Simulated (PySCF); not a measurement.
From a computed spectrum to the compound

A species of 5 atoms with charge 0 has these harmonic modes (PBE0, small Gaussian bases with core potentials, PySCF 2.14.0):

| cm⁻¹ | km/mol | symmetry |
| --- | --- | --- |
| 141 | 1.0 | b1 |
| 364 | 7.5 | b2 |
| 366 | 46.8 | a1 |
| 671 | 3.8 | b2 |
| 783 | 31.7 | a1 |
| 823 | 28.6 | b1 |
| 981 | 44.4 | a1 |
| 1144 | 141.5 | b2 |
| 1911 | 503.2 | a1 |

Task: Which species is it, and in which structure?

Result: Pb(CO3) (singlet):
```xyz
5

Pb    0.0000    0.0000   -0.5653
O     1.1142    0.0000    1.2844
O    -1.1142    0.0000    1.2844
C     0.0000    0.0000    2.0496
O     0.0000    0.0000    3.2441
```
Ideal gas at 298.15 K and 1 bar: S = 310.2 J/(mol K), Cp = 66.1 J/(mol K), H − H(0 K) = 14.4 kJ/mol (rigid rotor, harmonic modes, spin degeneracy alone). 
 The answer isn't unique; the calculation gave this one.

Run time: the PySCF run behind this (5 atoms in its input) needed 26 s (wall time) on 2 threads of Arm Neoverse V2. The host was shared with other jobs.
